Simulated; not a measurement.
Values are calculated unless marked as measured or tabulated.
Problem. The table gives one normalised radial function P(r) = r R(r) of Cf22+ in [Xe] 4f14 5d6 6s2 (r in bohr). Level of theory: scalar-relativistic Kohn-Sham, PBE, spin-polarised, spherical densities, point nucleus; open shells are filled with parallel spins first (spin-orbit coupling, left out, can overturn this in heavy ions) (a radial shooting solver on a logarithmic mesh with Libxc functionals).

| r | P |
|---|---|
| 0.0007777 | 0.1011 |
| 0.0008982 | 0.1100 |
| 0.001029 | 0.1189 |
| 0.001188 | 0.1287 |
| 0.001362 | 0.1383 |
| 0.001572 | 0.1486 |
| 0.001802 | 0.1584 |
| 0.002081 | 0.1685 |
| 0.002384 | 0.1776 |
| 0.002753 | 0.1863 |
| 0.003154 | 0.1931 |
| 0.003642 | 0.1983 |
| 0.004173 | 0.2007 |
| 0.004819 | 0.1997 |
| 0.005521 | 0.1946 |
| 0.006377 | 0.1838 |
| 0.007306 | 0.1675 |
| 0.008437 | 0.1428 |
| 0.009666 | 0.1119 |
| 0.01107 | 0.0731 |
| 0.01279 | 0.0237 |
| 0.01465 | -0.0299 |
| 0.01692 | -0.0918 |
| 0.01939 | -0.1519 |
| 0.02239 | -0.2120 |
| 0.02565 | -0.2590 |
| 0.02963 | -0.2902 |
| 0.03394 | -0.2941 |
| 0.0392 | -0.2633 |
| 0.04491 | -0.1967 |
| 0.05186 | -0.0874 |
| 0.05942 | 0.0443 |
| 0.06862 | 0.1949 |
| 0.07862 | 0.3211 |
| 0.0908 | 0.4034 |
| 0.104 | 0.4021 |
| 0.1201 | 0.2975 |
| 0.1376 | 0.1060 |
| 0.159 | -0.1562 |
| 0.1821 | -0.3946 |
| 0.2086 | -0.5464 |
| 0.241 | -0.5390 |
| 0.2761 | -0.3453 |
| 0.3188 | 0.0179 |
| 0.3653 | 0.4080 |
| 0.4218 | 0.7186 |
| 0.4833 | 0.7864 |
| 0.5582 | 0.5539 |
| 0.6395 | 0.0904 |
| 0.7385 | -0.5066 |
| 0.8461 | -0.9862 |
| 0.9771 | -1.2458 |
| 1.119 | -1.2100 |
| 1.293 | -0.9477 |
| 1.481 | -0.6215 |
| 1.711 | -0.3221 |
| 1.96 | -0.1394 |
| 2.263 | -0.0445 |
| 2.593 | -0.0116 |
| 2.995 | -0.0020 |
| 3.431 | -0.0003 |

Which n and l does it have? It may be an empty orbital.

Solution. n = 6, l = 0: the number of nodes gives n - l - 1 = 5, the rise at small r (about r^(l+1), flatter next to the nucleus through relativity) gives l, and the extent must fit the shell. The curve is that of 6s down; the table hardly tells the two spins apart. 6s down: eigenvalue -462.94 eV, 5 radial nodes at r = 0.0136, 0.0569, 0.146, 0.317, 0.654 bohr, <r> = 1.02 bohr, 90 % of the charge inside 1.41 bohr.

The calculation behind this took 0.3 s of wall time on one thread (processor not recorded).
